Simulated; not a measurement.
No IV, configuration [Rn] 5f12 7s1 (not the ground configuration).

Method: non-relativistic Kohn-Sham, LDA (Slater exchange, Perdew-Wang correlation), spin-unpolarised, spherical densities, point nucleus; relativity is left out, which matters for an element this heavy; computed with a radial shooting solver on a logarithmic mesh with Libxc functionals.

Energy parts (eV):
part                       energy
total                  -891995.20
kinetic                 891775.79
electron-nucleus      -2113808.92
Hartree                 343742.98
exchange-correlation    -13705.04

Orbitals (lengths in bohr, moments of r in powers of bohr):
| orbital | occ. | eigenvalue (eV) | <1/r> |
|---|---|---|---|
| 1s | 2 | -124434.0 | 101.4 |
| 2s | 2 | -22066.48 | 24.15 |
| 2p | 6 | -21430.32 | 24.21 |
| 3s | 2 | -5773.531 | 9.599 |
| 3p | 6 | -5453.950 | 9.573 |
| 3d | 10 | -4854.782 | 9.538 |
| 4s | 2 | -1556.820 | 4.437 |
| 4p | 6 | -1403.698 | 4.369 |
| 4d | 10 | -1116.122 | 4.235 |
| 4f | 14 | -712.9518 | 4.036 |
| 5s | 2 | -368.7098 | 2.133 |
| 5p | 6 | -305.3152 | 2.046 |
| 5d | 10 | -191.9916 | 1.852 |
| 6s | 2 | -75.0038 | 0.9104 |
| 6p | 6 | -56.5433 | 0.8173 |
| 5f | 12 | -55.4519 | 1.424 |
| 7s | 1 | -23.7152 | 0.3941 |

The highest occupied level is 7s at -23.715 eV. Virial ratio -V/T = 2.00025. The density falls to 0.001 e/bohr^3 at r = 4.17 bohr.

The calculation behind this took 0.1 s on one thread (processor not recorded).
